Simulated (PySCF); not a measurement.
Z-matrix (Å, degrees):
```
C
O 1 1.2390
H 1 1.1010 2 119.24
Si 1 1.9103 3 164.56 2 -172.65
F 4 1.6245 1 96.29 3 79.91
```
Charge 0, spin multiplicity 1.

**Question.** Give the LUMO, HOMO and total energy at the level PBE0-D3(BJ)/def2-TZVP (PySCF).

**Answer.** 
```json
{
  "LUMO": "-2.31 eV",
  "HOMO": "-7.15 eV",
  "total_energy": "-503.0145 Ha"
}
```
